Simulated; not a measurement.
Two spin states of each member, B-XY, Y = H. Gas-phase values, no solvent. Strings in code marks are SMILES.

Quantity: adiabatic spin-state energy, in kJ/mol. Some species have an unstable restricted or a spin-contaminated DFT solution; their geometries come from it and their DFT energies are left out. Coupled cluster starts from unrestricted HF for open shells and from restricted HF for singlets.

Level 1: frozen-core fic-MRCISD+Q@CASSCF(2e,2o)/aug-cc-pVTZ // PBE0-D3(BJ)/def2-TZVPD
Level 2: B3LYP/aug-cc-pVTZ // PBE0-D3(BJ)/def2-TZVPD
Level 3: BLYP/aug-cc-pVTZ // PBE0-D3(BJ)/def2-TZVPD
Level 4: CAM-B3LYP/aug-cc-pVTZ // PBE0-D3(BJ)/def2-TZVPD

```json
[
 {"species": "`[BH-][N+]#[C-]`: multiplicity 3 minus multiplicity 1", "level 2": "1.69", "level 3": "2.85", "level 4": "1.82"},
 {"species": "`[BH-]S`: multiplicity 3 minus multiplicity 1", "level 2": "63.5", "level 3": "70.5", "level 4": "56.8"},
 {"species": "`[BH-]C#C`: multiplicity 3 minus multiplicity 1", "level 2": "-7.26", "level 3": "-0.15", "level 4": "-14.74"},
 {"species": "`[BH-]O`: multiplicity 3 minus multiplicity 1", "level 2": "63.8", "level 3": "66.3", "level 4": "66.9"},
 {"species": "`[BH-][SiH3]`: multiplicity 3 minus multiplicity 1", "level 2": "-27.37", "level 3": "-21.14", "level 4": "-33.10"}
]
```

Question: What does level 1 give for each?

Answer: 
- `[BH-][N+]#[C-]`: multiplicity 3 minus multiplicity 1: 16.99
- `[BH-]S`: multiplicity 3 minus multiplicity 1: 61.1
- `[BH-]C#C`: multiplicity 3 minus multiplicity 1: 0.84
- `[BH-]O`: multiplicity 3 minus multiplicity 1: 81.7
- `[BH-][SiH3]`: multiplicity 3 minus multiplicity 1: -24.30
